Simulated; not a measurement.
Coupled-cluster diagnostics for Ti(C5H4CF3)Cl3 (C₆H₄Cl₃F₃Ti).

Geometry of the singlet (PBE-D4/def2-SVP):

| atom | x (Å) | y (Å) | z (Å) |
| --- | --- | --- | --- |
| Ti1 | 0.4869 | 1.2924 | 0.6492 |
| C2 | -0.0669 | -0.6358 | -0.6091 |
| C3 | 0.5606 | -0.9288 | -1.9432 |
| F4 | 1.8967 | -0.7285 | -1.9173 |
| F5 | 0.3556 | -2.2248 | -2.2858 |
| F6 | 0.0324 | -0.1609 | -2.9171 |
| C7 | 0.4240 | -1.0876 | 0.6523 |
| C8 | -0.4784 | -0.6292 | 1.6496 |
| C9 | -1.5370 | 0.0826 | 1.0025 |
| C10 | -1.2892 | 0.0731 | -0.3939 |
| H11 | 1.3548 | -1.6412 | 0.8162 |
| H12 | -0.3558 | -0.7516 | 2.7327 |
| H13 | -2.3657 | 0.5947 | 1.5047 |
| H14 | -1.8828 | 0.5651 | -1.1722 |
| Cl15 | 0.4329 | 2.5873 | -1.1377 |
| Cl16 | 2.6378 | 1.0089 | 1.0623 |
| Cl17 | -0.2060 | 2.5844 | 2.3067 |

Correlated methods freeze 29 core orbitals; core or outer-core shells of Ti are correlated, in sets that lack core-valence functions.

Estimate the CCSD(T) correlation energy, the shares of MP2 and (T), T1 and the reference's ⟨S²⟩ for: charge 0, singlet, own geometry in def2-SVP; and the rough time on 2 threads of AMD EPYC 7R13 on a shared host and a share (18 GiB) of an NVIDIA H100 80GB HBM3.


| state | basis | correlation (eV) | MP2 share (%) | (T) share (%) | T1 | ⟨S²⟩ (pure) | wall time |
| --- | --- | --- | --- | --- | --- | --- | --- |
| charge 0, singlet, own geometry | def2-SVP | -60.206 | 94.5 | 4.2 | 0.018 | 0.00 (0.00) | 7.5 s |
Customary marks for T1 are 0.02 (closed shells), 0.045 (open shells) and about 0.05 (3d metals). T1 stays under 0.02 throughout.
